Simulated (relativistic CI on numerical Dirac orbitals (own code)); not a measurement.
# One change at a time: Cn65+

Base calculation: Dirac-Coulomb-Breit CI, KLI orbitals optimised for each configuration, a model potential for QED, unscaled Slater integrals.

Configurations in the expansion (outside the closed core [Ar] 3d10): 4s²4p⁶4d¹⁰4f, 4s²4p⁶4d⁹4f², 4s²4p⁵4d¹⁰4f², 4s²4p⁶4d¹⁰5s, 4s²4p⁶4d¹⁰5p, 4s4p⁶4d¹⁰4f², 4s²4p⁶4d⁹4f5s, 4s²4p⁶4d¹⁰5d, 4s²4p⁶4d⁹4f5p, 4s²4p⁶4d¹⁰5f, 4s²4p⁶4d¹⁰5g, 4s²4p⁵4d¹⁰4f5s, 4s²4p⁶4d¹⁰6s, 4s²4p⁶4d⁹4f5f, 4s²4p⁶4d¹⁰6p, 4s²4p⁶4d¹⁰6d, 4s²4p⁶4d¹⁰6f, 4s4p⁶4d¹⁰5s², 4s²4p⁶4d¹⁰7s, 4s²4p⁶4d¹⁰7d, 4s4p⁶4d¹⁰4f5p, 4s²4p⁶4d¹⁰8s. Double excitations out of closed p, d and f shells are left out; levels of such configurations are missing from the list, as are those of other unlisted configurations, and high levels can miss mixing partners.

Variants: (1) configuration mixing switched off; (2) only the first 3 configurations. Shifts of the energy above 4s²4p⁶4d¹⁰4f ²F°5/2, in eV, for the lowest level and the first level of each name with at least 55 % of one term (blank where a level changes its place among those of its configuration and J or its character, or is not in the variant):

```
              Level     Base    Δ(1)    Δ(2)
4s²4p⁶4d¹⁰4f ²F°5/2    0.000   0.000   0.000
4s²4p⁶4d¹⁰4f ²F°7/2   46.709  -0.001  -0.004
 4s²4p⁶4d⁹4f² ⁴F3/2  385.055  -0.157  +0.059
4s²4p⁶4d⁹4f² ⁴K15/2  433.115  -0.221  -0.004
4s²4p⁶4d⁹4f² ²L17/2  441.011  -0.209  +0.007
4s²4p⁶4d⁹4f² ²K15/2  456.149  -0.203  +0.013
4s²4p⁶4d⁹4f² ²I13/2  458.229  -0.115  +0.101
4s²4p⁶4d⁹4f² ⁴K17/2  479.446  -0.219  -0.003
4s²4p⁶4d⁹4f² ⁴I15/2  489.564  -0.215  +0.002
```

At this charge energies of transitions that change n are usually good to better than 1 %, and those within a shell (Δn = 0) to a few per cent.

Ionisation energy from the two ground configurations alone: base 4358.13 eV.

LS names give the leading component of a level, which can be under half, so a name can repeat, a term be missing and a line seem to break the LS rules.

Timing: 3 timed runs behind this needed 0.25 to 2.1 s of wall time each, on one thread of Arm Neoverse V1. The hosts were shared, so the times are rough.
